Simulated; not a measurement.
Hs III, 106 electrons, occupied as [Hg] 5f14 6p5.5 6d5 7s1.5 (fractional occupations, a model configuration).

Method: scalar-relativistic Kohn-Sham, BLYP, spin-polarised, spherical densities, point nucleus; open shells are filled with parallel spins first (spin-orbit coupling, left out, can overturn this in heavy ions); computed with a radial shooting solver on a logarithmic mesh with Libxc functionals.

Energy parts (eV):
total: -1159883.52
kinetic: 1509595.27
electron-nucleus: -3067270.45
Hartree: 415173.14
exchange-correlation: -17381.47

Orbitals (lengths in bohr, moments of r in powers of bohr; r(max) is where P^2 peaks; r(90%) holds 90 % of the orbital's charge):
orbital	occ.	eigenvalue (eV)	r(max)	r(90%)	<r^4>
1s up	1	-175196.6	0.005744	0.0198	7.693e-08
1s down	1	-175196.6	0.005744	0.0198	7.693e-08
2s up	1	-35054.60	0.03662	0.0693	9.618e-06
2s down	1	-35054.42	0.03662	0.0693	9.618e-06
2p up	3	-26846.95	0.03347	0.0717	0.00001108
2p down	3	-26846.78	0.03347	0.0717	0.00001108
3s up	1	-9303.870	0.1055	0.169	0.0003417
3s down	1	-9303.789	0.1055	0.169	0.0003417
3p up	3	-7105.966	0.1133	0.185	0.0004874
3p down	3	-7105.883	0.1133	0.185	0.0004874
3d up	5	-5699.693	0.09360	0.175	0.0003891
3d down	5	-5699.562	0.09360	0.175	0.0003891
4s up	1	-2611.678	0.2340	0.349	0.006449
4s down	1	-2611.511	0.2340	0.349	0.006449
4p up	3	-1901.166	0.2598	0.392	0.01019
4p down	3	-1901.012	0.2598	0.392	0.01019
4d up	5	-1365.545	0.2624	0.413	0.01241
4d down	5	-1365.366	0.2624	0.413	0.01241
4f up	7	-852.9026	0.2219	0.408	0.01163
4f down	7	-852.7319	0.2219	0.408	0.01163
5s up	1	-663.8899	0.4691	0.683	0.09670
5s down	1	-663.5007	0.4691	0.683	0.09672
5p up	3	-430.7205	0.5347	0.793	0.1748
5p down	3	-430.3748	0.5347	0.793	0.1747
5d up	5	-239.5444	0.5903	0.920	0.3125
5d down	5	-239.1773	0.5904	0.919	0.3106
5f up	7	-64.4167	0.6699	1.23	1.010
5f down	7	-63.6227	0.6691	1.21	0.9638
6s up	1	-127.4297	0.9501	1.44	1.910
6s down	1	-125.8429	0.9469	1.43	1.860
6p up	3	-68.8920	1.160	1.84	4.997
6p down	2.5	-66.2201	1.152	1.83	4.887
6d up	5	-25.1622	1.547	2.75	24.47
6d down	0	-22.0744	1.543	2.85	28.45
7s up	1	-25.3878	2.187	3.46	62.39
7s down	0.5	-23.0681	2.228	3.61	73.00

The highest occupied level is 7s down at -23.068 eV. Spin moment in Bohr magnetons: 6.

The run behind this needed 0.56 s of wall time on one thread (processor not recorded).
